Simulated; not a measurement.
An input meant for cis-[Ni(H2O)2(en)2]2+ (C₄H₂₀N₄NiO₂²⁺) (charge 2, triplet).

```yaml
crystal:
  periodic: [false, false, false]
  atoms:
    - {symbol: Ni, position_ang: [0.287460, 0.000181, 0.287127]}
    - {symbol: O, position_ang: [0.403967, 0.009489, 2.480476]}
    - {symbol: H, position_ang: [1.078302, 0.472975, 3.015967]}
    - {symbol: H, position_ang: [-0.116723, -0.500850, 3.131259]}
    - {symbol: O, position_ang: [2.480239, -0.014071, 0.403541]}
    - {symbol: H, position_ang: [3.010645, -0.461157, 1.092930]}
    - {symbol: H, position_ang: [3.133793, 0.489929, -0.119888]}
    - {symbol: N, position_ang: [-1.812756, 0.169423, 0.418596]}
    - {symbol: C, position_ang: [-2.107384, 1.554920, 0.879270]}
    - {symbol: C, position_ang: [-1.191260, 2.523501, 0.146255]}
    - {symbol: N, position_ang: [0.220540, 2.110432, 0.366601]}
    - {symbol: H, position_ang: [-2.280136, 0.006753, -0.487392]}
    - {symbol: H, position_ang: [-2.257521, -0.507049, 1.057214]}
    - {symbol: H, position_ang: [-3.171844, 1.830091, 0.728050]}
    - {symbol: H, position_ang: [-1.908642, 1.595488, 1.969627]}
    - {symbol: H, position_ang: [-1.392985, 2.496960, -0.945437]}
    - {symbol: H, position_ang: [-1.383273, 3.565003, 0.478926]}
    - {symbol: H, position_ang: [0.511541, 2.408895, 1.310481]}
    - {symbol: H, position_ang: [0.839564, 2.629119, -0.273856]}
    - {symbol: N, position_ang: [0.367873, -2.109929, 0.220166]}
    - {symbol: C, position_ang: [0.147226, -2.523441, -1.191406]}
    - {symbol: C, position_ang: [0.879275, -1.554657, -2.108082]}
    - {symbol: N, position_ang: [0.418500, -0.169213, -1.813174]}
    - {symbol: H, position_ang: [1.312888, -2.405710, 0.510258]}
    - {symbol: H, position_ang: [-0.270927, -2.630119, 0.839633]}
    - {symbol: H, position_ang: [0.480615, -3.564733, -1.383335]}
    - {symbol: H, position_ang: [-0.944571, -2.497754, -1.392701]}
    - {symbol: H, position_ang: [1.969783, -1.595096, -1.910205]}
    - {symbol: H, position_ang: [0.727267, -1.829857, -3.172415]}
    - {symbol: H, position_ang: [-0.487941, -0.006890, -2.279797]}
    - {symbol: H, position_ang: [1.056464, 0.507390, -2.258698]}
basis:
  gaussian: {orbitals: def2-SVP}
total_charge: 2
magnetization: {spin_polarized: true, initial_magnetization: 8}
hamiltonian: {xc: {name: B2PLYP}}
scf: {omitted_lower_state_checks: [starts]}
output: {forces: true}
```

```sh
$ dft run in.yaml --threads 2 --pin off --events-out ev --progress --plain --max-ram 22528MiB --backend cuda --devices 0, --max-vram 18GiB
```

It prints (some lines left out):

```
Functional definition: B2PLYP
2799 factors; integrals over basis functions are off by at most 1.1e-3 eV
mean field evaluation 1: about -55407.0935 eV, gradient 1.3e2 eV
mean field evaluation 2: about -55407.4590 eV, gradient 1.3e2 eV
mean field evaluation 4: about -55411.4773 eV, gradient 1.3e2 eV
mean field evaluation 8: about -55475.9674 eV, gradient 1.1e1 eV
mean field evaluation 16: about -55477.8485 eV, gradient 4.7e-1 eV
mean field evaluation 32: about -55477.9553 eV, gradient 2.9e-1 eV
mean field evaluation 64: about -55478.3693 eV, gradient 1.0e-7 eV
mean field -55478.36930538 eV, -2038.7924673832 hartree, gradient 1.0e-7 eV, S^2 20.033327; 0 other end points of the search recorded, 0 dependent functions left out
15 core orbitals not correlated: weight in the atoms' cores, before any rotation towards them, 1.000 or more for the frozen orbitals, at most 0.000 for the correlated occupied ones
reference -55478.36957105 eV, -2038.7924771465 hartree; 46, 38 occupied and 210, 218 virtual orbitals, 2799 factors
second order -67.85394355 eV of doubles, -0.00000000 eV of singles
Total energy: -55496.69013581 eV, -2039.4657454833 hartree
Atom 0 at     0.287460     0.000181     0.287127 Å, force     2.866430     0.940587     1.199085 eV/Å
Atom 1 at     0.403967     0.009489     2.480476 Å, force    -0.414659    -0.067524    -0.836657 eV/Å
Atom 2 at     1.078302     0.472975     3.015967 Å, force     0.770874     0.308417     0.178743 eV/Å
Atom 3 at    -0.116723    -0.500850     3.131259 Å, force    -0.558369    -0.698356     0.358020 eV/Å
Atom 4 at     2.480239    -0.014071     0.403541 Å, force    -0.934828    -0.084322    -0.294269 eV/Å
Atom 5 at     3.010645    -0.461157     1.092930 Å, force     0.111721    -0.258102     0.642964 eV/Å
Atom 6 at     3.133793     0.489929    -0.119888 Å, force     0.237677     0.561416    -0.536498 eV/Å
Atom 7 at    -1.812756     0.169423     0.418596 Å, force    -3.603593     2.680916     1.537798 eV/Å
Atom 8 at    -2.107384     1.554920     0.879270 Å, force     1.466861     0.612873     1.247454 eV/Å
Atom 9 at    -1.191260     2.523501     0.146255 Å, force    -0.431548    -1.514431    -1.066469 eV/Å
Atom 10 at     0.220540     2.110432     0.366601 Å, force    -2.409362     4.076559     0.495944 eV/Å
Atom 11 at    -2.280136     0.006753    -0.487392 Å, force     0.286369    -0.703390    -2.937266 eV/Å
Atom 12 at    -2.257521    -0.507049     1.057214 Å, force     0.721567    -1.539984     0.882555 eV/Å
Atom 13 at    -3.171844     1.830091     0.728050 Å, force    -0.137997    -0.518075    -0.344460 eV/Å
Atom 14 at    -1.908642     1.595488     1.969627 Å, force    -0.134965    -0.073338    -0.227062 eV/Å
Atom 15 at    -1.392985     2.496960    -0.945437 Å, force     0.172260    -0.100634     0.002954 eV/Å
Atom 16 at    -1.383273     3.565003     0.478926 Å, force     0.499401     0.344667     0.325652 eV/Å
Atom 17 at     0.511541     2.408895     1.310481 Å, force     0.691546    -0.693481     1.276193 eV/Å
Atom 18 at     0.839564     2.629119    -0.273856 Å, force     1.184518    -0.460814    -1.371435 eV/Å
Atom 19 at     0.367873    -2.109929     0.220166 Å, force     1.062594    -4.055232    -2.284444 eV/Å
Atom 20 at     0.147226    -2.523441    -1.191406 Å, force    -0.854071     1.471890    -0.813285 eV/Å
Atom 21 at     0.879275    -1.554657    -2.108082 Å, force     0.856954    -0.683482     0.112935 eV/Å
Atom 22 at     0.418500    -0.169213    -1.813174 Å, force    -0.567274    -2.582727    -1.503114 eV/Å
Atom 23 at     1.312888    -2.405710     0.510258 Å, force     0.684802     0.854520     0.486787 eV/Å
Atom 24 at    -0.270927    -2.630119     0.839633 Å, force    -1.420369     0.528152     1.193563 eV/Å
Atom 25 at     0.480615    -3.564733    -1.383335 Å, force     0.279556    -0.340016     0.504723 eV/Å
Atom 26 at    -0.944571    -2.497754    -1.392701 Å, force    -0.051847     0.127951     0.234942 eV/Å
Atom 27 at     1.969783    -1.595096    -1.910205 Å, force    -0.238829     0.135793    -0.098498 eV/Å
Atom 28 at     0.727267    -1.829857    -3.172415 Å, force    -0.095472     0.214431     0.242259 eV/Å
Atom 29 at    -0.487941    -0.006890    -2.279797 Å, force    -0.967431     0.145345     0.775954 eV/Å
Atom 30 at     1.056464     0.507390    -2.258698 Å, force     0.927484     1.370390     0.614933 eV/Å
Dipole moment:     0.143412     0.081909     0.132171 e Å
Checks for a lower state left out: starts
```

In this input the spin is set far too high (8 unpaired electrons typed, 2 in the triplet as meant). Self-consistency was reached. The result belongs to that input, not to the species as meant.

Correlated methods freeze 15 core orbitals; core or outer-core shells of Ni are correlated, in sets that lack core-valence functions.

The calculation behind this (31 atoms in its input) took 24 s of wall time on one NVIDIA H100 GPU, with 2 threads of AMD EPYC 7R13. The host and GPU were shared, so the time is rough. The program was a development build.
